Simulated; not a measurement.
Results at the PBE0-D4/def2-TZVP geometry: HOMO–LUMO gap (ωB97M-V/def2-TZVPP) 9.01 eV; size of the dipole moment (ωB97M-V/def2-TZVPP) 3.35 D; HOMO–LUMO gap (B3LYP/def2-TZVPP) 4.84 eV.

Each molecule was computed in one conformer, which needn't be the lowest.

(1) Which molecule gave them?
A. `[CH3][In]([NH2])[OH]`
B. `C[N](C)[In]([CH3])[O][SiH3]`
C. `[F][In]([Cl])[O][SiH3]`
D. `C[O][In]([CH3])[NH2]`

Results:

(1) B. The others give `[CH3][In]([NH2])[OH]`: 10.28, 2.23, 5.81; `C[O][In]([CH3])[NH2]`: 10.08, 2.31, 5.69; `[F][In]([Cl])[O][SiH3]`: 10.30, 0.95, 5.49.

B3LYP here is the variant with VWN-RPA as its local correlation; programs differ in this.

Wall-clock times of runs on species here: PBE0-D4/def2-TZVP vibrational analysis (3 runs), 89 s to 2.6 min each. They ran on 2 to 4 threads of AMD EPYC 7R13 or Arm Neoverse V2 (where recorded), plus one NVIDIA H100 GPU for one of the runs. Some shared hosts and GPUs; development build.
